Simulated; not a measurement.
Neutral fermium inside a hard spherical wall (all orbitals vanish at R), configuration held at [Rn] 5f12 7s2 and not refilled when levels cross. Calculated with a radial shooting solver on a logarithmic mesh with Libxc functionals: scalar-relativistic Kohn-Sham, PBEsol, spin-polarised, spherical densities, point nucleus; open shells are filled with parallel spins first (spin-orbit coupling, left out, can overturn this in heavy ions). Eigenvalues in eV for spin up, with the zero of energy where the potential of the charges vanishes at infinity; a dash marks a level that is unbound or too diffuse for the functional's potential to be trusted. A positive occupied level is held by the wall or, in an anion where self-interaction has pushed it up, behind a barrier. The pressure on the wall is -dE/dV.

R (bohr)  E (hartree)  kinetic (hartree)    e(6s)    e(6p)   e(5f)   e(7s)  e(7p, empty)  e(6d, empty)  pressure (GPa)
free      -34725.6031          42674.349  -60.645  -25.297  -5.521  -4.115             -        -0.568               0
20        -34725.6031          42674.349  -60.645  -25.297  -5.521  -4.115        -0.799        -0.567        < 0.0001
10        -34725.6016          42674.366  -60.541  -25.195  -5.419  -4.031        -0.395        -0.406          0.0362
8         -34725.5917          42674.443  -60.168  -24.827  -5.052  -3.683         0.515         0.036           0.411
6         -34725.5205          42674.845  -58.832  -23.538  -3.734  -2.016         3.969         1.650            5.41
3.5       -34724.1007          42681.285  -49.969  -15.244   5.601  17.703        36.010        14.320             420
3         -34722.3038          42689.136  -43.237   -8.305  13.199  36.755        62.824        24.941            1450
2         -34701.5958          42768.632    3.024   48.955  62.809  188.40        249.93        106.75           32800
1.5       -34636.9977          42993.387   115.72   194.96  154.57  515.37        623.26        293.30          271000

Time and hardware: 9 timed runs behind this took 0.33 to 0.43 s of wall time each (median 0.39 s), on one thread (processor not recorded).
